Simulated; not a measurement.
Program: an electronic-structure code. Geometries: PBE0-D4/def2-TZVP. ΔE: electronic, gas phase. CCSD(T)/CBS is the MP2 limit (def2-TZVPP, def2-QZVPP) plus CCSD(T) − MP2 in def2-TZVPP, frozen cores. For Ge outer-core shells are correlated without core-valence functions, which leaves a few kJ/mol of doubt a bond. Scalar relativity is left out up to krypton. Each species was taken in one conformer, which may not be the lowest.

Reaction (isomerisation): `[CH3][Ge][O][SiH3]` → `O=[CH][GeH2][SiH3]`

`[CH3][Ge][O][SiH3]`:

Cartesian coordinates in Å:
```
C 2.259 -0.212 0.081
Ge 0.675 -0.916 -0.880
O -0.506 0.091 0.031
Si -2.136 0.261 -0.010
H 2.312 0.872 -0.069
H 3.192 -0.669 -0.254
H 2.132 -0.385 1.155
H -2.479 1.675 -0.316
H -2.741 -0.617 -1.052
H -2.707 -0.100 1.314
```

`O=[CH][GeH2][SiH3]`:

```xyz
10

O     0.193   -0.601   -2.700
C    -0.578   -0.245   -1.854
Ge   -0.033    0.892   -0.290
Si    0.448   -0.530    1.560
H    -1.647   -0.563   -1.901
H    -1.211    1.826    0.050
H     1.192    1.719   -0.706
H     1.592   -1.415    1.222
H     0.788    0.282    2.758
H    -0.744   -1.365    1.862
```

```csv
species,CCSD(T)/CBS(def2) energy (Eh)
`[CH3][Ge][O][SiH3]`,-2482.07221
`O=[CH][GeH2][SiH3]`,-2481.98464
```

Q: Work out ΔE.

A: ΔE = (-2481.98464) − (-2482.07221) = 0.08757 Eh = +229.9 kJ/mol.

Largest T1 diagnostic among the species: 0.015.

From PBE to PBE0 (25 % exact exchange), in def2-TZVPP and without D4, ΔE moves by +10.1 kJ/mol. In def2-TZVPP, CCSD(T) changes the Hartree–Fock value by −17.5 kJ/mol (the triples alone add −4.9 kJ/mol) and MP2 changes it by −3.5 kJ/mol.

Wall-clock times of runs on species here (10 atoms): PBE0-D4/def2-TZVPP single point (2 runs), 2.7 to 6.5 s each on 2 to 4 threads; PBE0-D4/def2-TZVP vibrational analysis, 7.9 min on 2 threads. The processor was Arm Neoverse V2 (where recorded). Some hosts were shared, so the times are rough. The program was a development build.
